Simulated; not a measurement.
The gradient vanishes at this geometry of [MoH5]+ (point group Cs).

```xyz
6

Mo     0.0730     0.0730     0.3007
H     -0.1805    -0.1805     1.9436
H      1.3516    -0.6678    -0.4551
H     -0.6678     1.3516    -0.4551
H     -1.2604    -0.0001    -0.6669
H     -0.0001    -1.2604    -0.6669
```
Charge +1, spin multiplicity 1.

**Question.** Minimum or saddle, according to PBE-D3(BJ)/def2-TZVP with def2 ECPs, restricted as run?

**Answer.** Minimum. Harmonic wavenumbers (cm⁻¹): 557, 629, 668, 752, 882, 994, 1003, 1944, 1988, 2001, 2028, 2042. The finite-difference Hessian keeps the D3 coordination weights fixed.
